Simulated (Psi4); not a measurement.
Here is a job for Psi4: carbon tetrabromide as a triplet, with one C–Br bond stretched to twice the length of the others and nothing relaxed.
```
memory 2 GB

molecule {
0 3
  Br    1.88530000   -0.43270000   -0.15840000
  C    -0.00000000   -0.00000000   -0.00000000
  Br   -0.53540000    3.76140000   -0.79480000
  Br   -0.59920000   -0.37070000    1.80840000
  Br   -1.01850000   -1.07720000   -1.25260000
}

set basis 6-311g**
set reference uks

energy('cam-b3lyp')
print_variables()
```

Question: What is the computed total energy (CAM-B3LYP/6-311G** run with Psi4)?

Answer: -10334.943834 Ha

Question: Estimate the nuclear repulsion energy that CAM-B3LYP/6-311G** returns for this input.

Answer: 1212.1789 Eh

Question: Give the dipole moment at the level CAM-B3LYP/6-311G**.

Answer: 0.38 D

These values belong to the state on which the SCF converged, which isn't shown to be the lowest.
